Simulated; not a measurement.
Program: an electronic-structure code.

The input (input.yaml):

```yaml
crystal:
  periodic: [false, false, false]
  atoms:
    - { symbol: Ta, position_ang: [-0.025991, 0.123819, 0.047118] }
    - { symbol: "N", position_ang: [1.992339, -0.02521, -0.035702] }
    - { symbol: H, position_ang: [2.621477, 0.135781, 0.754741] }
    - { symbol: H, position_ang: [2.491792, 0.112009, -0.921701] }
    - { symbol: "N", position_ang: [0.035105, 0.267737, 2.049933] }
    - { symbol: H, position_ang: [0.076669, -0.599147, 2.608484] }
    - { symbol: H, position_ang: [0.248788, 1.06342, 2.66063] }
    - { symbol: F, position_ang: [0.130385, 0.512231, -1.845414] }
    - { symbol: "N", position_ang: [-1.033337, 1.857644, 0.058484] }
    - { symbol: H, position_ang: [-1.462031, 2.297904, 0.876707] }
    - { symbol: H, position_ang: [-1.068212, 2.478627, -0.756525] }
    - { symbol: O, position_ang: [-0.908329, -1.598141, -0.01976] }
    - { symbol: H, position_ang: [-1.864299, -1.781503, -0.038939] }
    - { symbol: S, position_ang: [1.578302, -3.139239, 1.936198] }
    - { symbol: H, position_ang: [0.444983, -3.252557, 1.18743] }
    - { symbol: H, position_ang: [2.066259, -2.216174, 1.047519] }
basis:
  gaussian: { orbitals: def2-SVP }
hamiltonian:
  xc: pbe
neb:
  order_check: false
  images: 7
  f_tol: 0.03
  max_iterations: 8
  max_displacement: 0.5
  optimiser: lbfgs
  final_atoms:
    - { symbol: Ta, position_ang: [-0.21919506, -0.40712368, 0.4199722] }
    - { symbol: "N", position_ang: [2.12106616, 0.09206787, 0.44550124] }
    - { symbol: H, position_ang: [2.49305996, 0.88444073, 0.98521444] }
    - { symbol: H, position_ang: [2.39137761, 0.23075962, -0.53834944] }
    - { symbol: "N", position_ang: [0.03241238, 0.06856627, 2.3530103] }
    - { symbol: H, position_ang: [-0.72406922, -0.11484403, 3.02381074] }
    - { symbol: H, position_ang: [0.85257362, 0.39846538, 2.87020178] }
    - { symbol: F, position_ang: [0.31677181, -0.67858802, -1.43282641] }
    - { symbol: "N", position_ang: [-0.58807929, 1.46812033, -0.22490609] }
    - { symbol: H, position_ang: [-0.84484567, 2.26394881, 0.36804779] }
    - { symbol: H, position_ang: [-0.55629093, 1.7561059, -1.20948359] }
    - { symbol: O, position_ang: [-2.01605829, -1.06160944, 0.65175009] }
    - { symbol: H, position_ang: [-2.12068919, -2.01455653, 0.83981868] }
    - { symbol: S, position_ang: [0.75904691, -2.75335827, 0.80512201] }
    - { symbol: H, position_ang: [0.85832264, -3.11041733, -0.50591728] }
  initial_path: idpp
```

Run as:

```bash
$ dft run input.yaml --threads 4 --pin off --max-ram 5120MiB --backend cpu --events-out ev --progress --plain --runs-dir out
```

Question: Does this input run?

Answer: The input was rejected before any iteration.

```
Error: invalid value for `neb.final_atoms`: lists 15 atoms but crystal.atoms has 16 — the final endpoint must contain the same atoms in the same order
```

The PBE/def2-SVP path search behind this (16 atoms in its input) lasted 0.02 s of wall time on 4 threads of Intel Xeon 6975P-C (Granite Rapids). The host was shared with other jobs. The program was a development build.
